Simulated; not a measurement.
Geometry (Å), basis aug-cc-pVQZ:
```xyz
7

N     -1.09895     0.24211     0.04933
C      0.18292     0.38686    -0.06555
O      1.06505    -0.54321    -0.00639
H     -1.55013    -0.65358     0.20315
H     -1.70318     1.05337    -0.01457
H      0.59090     1.37957    -0.22917
H      0.73717    -1.44955     0.13968
```

Output of a run of the program:

```
WARN dft: RAYON_NUM_THREADS=1 ignored (pool sized by the plan → 1); use --threads N
Functional definition: HF
integrals: 0.61 GiB planned
301 factors; integrals over basis functions are off by at most 3.6e0 eV
mean field: 1.47 GiB planned
mean field evaluation 1: about -4609.0452 eV, gradient 2.8e1 eV
mean field evaluation 2: about -4611.6006 eV, gradient 1.4e1 eV
mean field evaluation 4: about -4612.3429 eV, gradient 7.8e-1 eV
mean field evaluation 8: about -4612.3548 eV, gradient 2.4e-6 eV
mean field evaluation 16: about -4610.7808 eV, gradient 1.9e0 eV
mean field evaluation 32: about -4610.8101 eV, gradient 1.8e0 eV
mean field -4612.35476481 eV, -169.5009112404 hartree, gradient 2.4e-6 eV, S^2 0.763348; 5 other end points of the search recorded, 0 dependent functions left out
3 core orbitals not correlated
824 factors; their error is unknown
reference -4612.35476481 eV, -169.5009112404 hartree; 10, 9 occupied and 411, 412 virtual orbitals, 824 factors
second order -17.81433409 eV of doubles, -0.00000000 eV of singles
Total energy: -4630.16909890 eV, -170.1555759433 hartree
```

### Question
Write an input that produces this run.

### Answer
This is not unique; one that fits is 
```yaml
crystal:
  periodic: [false, false, false]
  atoms:
    - {symbol: N, position_ang: [-1.09895445, 0.24210559, 0.04933160]}
    - {symbol: C, position_ang: [0.18292093, 0.38685930, -0.06554635]}
    - {symbol: O, position_ang: [1.06504916, -0.54321309, -0.00639096]}
    - {symbol: H, position_ang: [-1.55012573, -0.65357977, 0.20314888]}
    - {symbol: H, position_ang: [-1.70318167, 1.05336799, -0.01456906]}
    - {symbol: H, position_ang: [0.59089722, 1.37957484, -0.22917117]}
    - {symbol: H, position_ang: [0.73717246, -1.44955323, 0.13967593]}
basis:
  gaussian:
    orbitals: aug-cc-pVQZ
    fitting: {mean_field: def2-universal-jkfit, correlation: aug-cc-pVQZ-RIFIT.json}
magnetization: {spin_polarized: true, initial_magnetization: 1}
correlation: {method: mp2, electrons: outside_noble_gas}
``` A basis named .json is the Basis Set Exchange file of that set.

Keys are those of the program.
